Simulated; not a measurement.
Cr23+, configuration 1s1.

Method: scalar-relativistic Kohn-Sham, PBE, spin-polarised, spherical densities, finite nucleus; open shells are filled with parallel spins first; Fermi nuclear charge, rms radius 3.6452 fm; computed with a radial shooting solver on a logarithmic mesh with Libxc functionals.

Energy parts (eV):
total: -7893.945
kinetic: 8017.798
electron-nucleus: -15915.654
Hartree: 206.259
exchange-correlation: -202.348

Orbitals (lengths in bohr, moments of r in powers of bohr; <r^-3> diverges for s and p1/2):
orbital,occ.,eigenvalue (eV),<r^-3>
1s up,1,-7743.196,-

The highest occupied level is 1s up at -7743.2 eV. For comparison, the ionisation energy in NIST's Atomic Spectra Database is 7894.8 eV (theoretical). In exact Kohn-Sham theory the highest level is minus the ionisation energy, but local and semilocal functionals leave it too shallow, through self-interaction and a potential that decays too fast; potentials with the right tail come closer. The density falls to 0.001 e/bohr^3 at r = 0.32 bohr. Spin moment in Bohr magnetons: 1. The spin density at the nucleus is 5438 e/bohr^3 (1s 5438).

Cost: the run behind this took 0.04 s on one thread (processor not recorded).
